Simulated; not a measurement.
Gas-phase electronic energies from the program, PBE0-D4/def2-TZVP geometries. CBS: MP2 limit from def2 TZ/QZ plus the TZ coupled-cluster correction, frozen cores. This one scheme is used for every species. DFT in def2-TZVPP. def2 core potentials past Kr. For In outer-core shells are correlated without core-valence functions, which leaves a few kJ/mol of doubt a bond. Each species was taken in one conformer, which may not be the lowest.

Reaction (redistribution): `C[CH2][In]([OH])[SH]` + `FBS` → `[OH][In]([F])[SH]` + `CCBS`

`C[CH2][In]([OH])[SH]`:

Cartesian coordinates in Å:
```
C 0.996 -1.455 -0.889
C 1.095 -0.318 0.117
In -0.746 0.764 0.389
O -1.030 2.315 1.607
S -2.811 0.324 -0.715
H 1.954 -1.974 -0.992
H 0.713 -1.097 -1.882
H 0.254 -2.200 -0.592
H 1.847 0.417 -0.181
H 1.390 -0.683 1.105
H -0.248 2.570 2.102
H -3.415 1.336 -0.068
```

`FBS`:

Z-matrix (Å, degrees):
```
B
F 1 1.322
S 1 1.794 2 117.9
H 1 1.194 2 119.5 3 -180.0
H 3 1.342 1 94.9 2 180.0
```

`[OH][In]([F])[SH]`:

```xyz
6

O     1.712   -0.171   -1.112
In    0.071    0.005   -0.051
F    -0.718    1.784   -0.192
S    -1.010   -1.577    1.300
H     1.917    0.651   -1.567
H    -1.971   -0.692    1.623
```

`CCBS`:

```xyz
11

C     0.186    0.318    1.447
C    -0.485   -0.129    0.148
B     0.516   -0.481   -0.998
S     0.308   -0.062   -2.713
H     0.730    1.255    1.310
H     0.905   -0.428    1.795
H    -0.545    0.475    2.243
H    -1.041   -1.060    0.340
H    -1.237    0.602   -0.168
H     1.514   -1.106   -0.780
H    -0.852    0.615   -2.624
```

```tsv
level	ΔE (kJ/mol)
PBE-D4	48.5
ωB97X-V	46.2
ωB97M-V	51.1
PBE	48.0
r2SCAN	48.9
HF/def2-TZVPP	47.4
HF/def2-QZVPP	45.6
SCS-MP2/def2-QZVPP	53.8
```

**Question.** What does CCSD(T)/CBS give? (Best estimate.)

**Answer.** Computed: +52.5 kJ/mol. The listed levels differ from it by -4.0, -6.3, -1.4, -4.5, -3.6, -5.1, -6.9, 1.3 kJ/mol.

Largest T1 diagnostic among the species: 0.016.

In def2-TZVPP, CCSD(T) changes the Hartree–Fock value by +10.4 kJ/mol (the triples alone add +0.6 kJ/mol) and MP2 changes it by +13.9 kJ/mol.

CCSD(T)/CBS has its own doubt, a few kJ/mol and more with outer-core shells, so smaller differences from it don't rank the levels.

Wall times of runs on species here (5 to 12 atoms): PBE-D4/def2-TZVPP single point (4 runs), 0.7 to 5.5 s each on 2 threads, plus one NVIDIA H100 GPU for one of the runs; CCSD(T)/def2-TZVPP single point (4 runs), 2.9 to 7 s each on 2 threads, plus one NVIDIA H100 GPU for 3 of the runs; wB97M-V/def2-TZVPP single point (4 runs), 2.2 to 13 s each on 2 threads, plus one NVIDIA H100 GPU for one of the runs; PBE0-D4/def2-TZVP vibrational analysis (2 runs), 15 s to 4.3 min each on 2 threads. The processor was AMD EPYC 7R13 (where recorded). Some hosts and some GPUs were shared, and the program was a development build.
